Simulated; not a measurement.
Results of a calculation; reference values are marked as such.
Ionisation ladder of radium, from Ra XLV to Ra LXVI. Each ion is in the ground configuration listed by NIST, and IE = E(next ion) - E(this ion). Level of theory: scalar-relativistic Kohn-Sham, LDA (Slater exchange, VWN5 correlation), spin-polarised, spherical densities, finite nucleus; open shells are filled with parallel spins first (spin-orbit coupling, left out, can overturn this in heavy ions); Fermi nuclear charge, rms radius 5.7211 fm (a radial shooting solver on a logarithmic mesh with Libxc functionals).

| species | configuration | E (hartree) | IE, Delta-SCF (eV) | -e(HOMO) (eV) | HOMO | <r> HOMO (bohr) | IE, NIST (eV) | kind | error (eV) |
|---|---|---|---|---|---|---|---|---|---|
| Ra XLV | [Kr] 4d8 | -23700.5127 | 2358.6 | 2327.1 | 4d down | 0.336 | 2338 | theory | +20.6 |
| Ra XLVI | [Kr] 4d7 | -23613.8351 | 2425.2 | 2393.5 | 4d down | 0.334 | 2409 | theory | +16.2 |
| Ra XLVII | [Kr] 4d6 | -23524.7108 | 2492.1 | 2460.2 | 4d down | 0.332 | 2477 | theory | +15.1 |
| Ra XLVIII | [Kr] 4d5 | -23433.1292 | 2575.5 | 2542.8 | 4d up | 0.330 | 2544 | theory | +31.5 |
| Ra XLIX | [Kr] 4d4 | -23338.4826 | 2644.5 | 2611.6 | 4d up | 0.328 | 2662 | theory | -17.5 |
| Ra L | [Kr] 4d3 | -23241.3002 | 2713.9 | 2680.8 | 4d up | 0.326 | 2731 | theory | -17.1 |
| Ra LI | [Kr] 4d2 | -23141.5670 | 2783.6 | 2750.4 | 4d up | 0.324 | 2806 | theory | -22.4 |
| Ra LII | [Kr] 4d1 | -23039.2701 | 2853.7 | 2820.3 | 4d up | 0.322 | 2876 | theory | -22.3 |
| Ra LIII | [Kr] | -22934.3992 | 3224.5 | 3192.2 | 4p | 0.324 | 3155 | theory | +69.5 |
| Ra LIV | [Ar] 3d10 4s2 4p5 | -22815.9010 | 3293.5 | 3261.4 | 4p down | 0.323 | 3224 | theory | +69.5 |
| Ra LV | [Ar] 3d10 4s2 4p4 | -22694.8673 | 3361.7 | 3330.1 | 4p down | 0.321 | 3298 | theory | +63.7 |
| Ra LVI | [Ar] 3d10 4s2 4p3 | -22571.3263 | 3447.6 | 3414.6 | 4p up | 0.320 | 3368 | theory | +79.6 |
| Ra LVII | [Ar] 3d10 4s2 4p2 | -22444.6280 | 3518.0 | 3485.1 | 4p up | 0.318 | 3682 | theory | -164.0 |
| Ra LVIII | [Ar] 3d10 4s2 4p1 | -22315.3439 | 3587.5 | 3555.2 | 4p up | 0.317 | 3762 | theory | -174.5 |
| Ra LIX | [Ar] 3d10 4s2 | -22183.5053 | 3978.9 | 3946.7 | 4s | 0.305 | 3959 | theory | +19.9 |
| Ra LX | [Ar] 3d10 4s1 | -22037.2848 | 4057.6 | 4025.4 | 4s up | 0.304 | 4040 | semi-emp. | +17.6 |
| Ra LXI | [Ar] 3d10 | -21888.1690 | 6629.5 | 6554.0 | 3d | 0.141 | 6565 | theory | +64.5 |
| Ra LXII | [Ar] 3d9 | -21644.5405 | 6789.2 | 6713.3 | 3d down | 0.140 | 6718 | theory | +71.2 |
| Ra LXIII | [Ar] 3d8 | -21395.0408 | 6949.9 | 6873.6 | 3d down | 0.140 | 6881 | theory | +68.9 |
| Ra LXIV | [Ar] 3d7 | -21139.6354 | 7111.4 | 7034.7 | 3d down | 0.139 | 7056 | theory | +55.4 |
| Ra LXV | [Ar] 3d6 | -20878.2954 | 7273.5 | 7196.6 | 3d down | 0.138 | 7222 | theory | +51.5 |
| Ra LXVI | [Ar] 3d5 | -20611.0006 | 7480.9 | 7401.4 | 3d up | 0.137 | 7380 | theory | +100.9 |

Reference values: NIST Atomic Spectra Database (exp. = measured, semi-emp. = semi-empirical, theory = theoretical value adopted there). The ionisation energy per charge of the ion left behind rises most, in proportion, at Ra LXI ([Ar] 3d10), from 67.627 to 108.68 eV. Open shells are spherical and high-spin; term and fine-structure splittings are not resolved. Spin-orbit splitting is averaged out at the scalar-relativistic level.

Cost: 23 timed runs behind this took 0.13 to 0.2 s of wall time each (median 0.17 s), on one thread (processor not recorded).
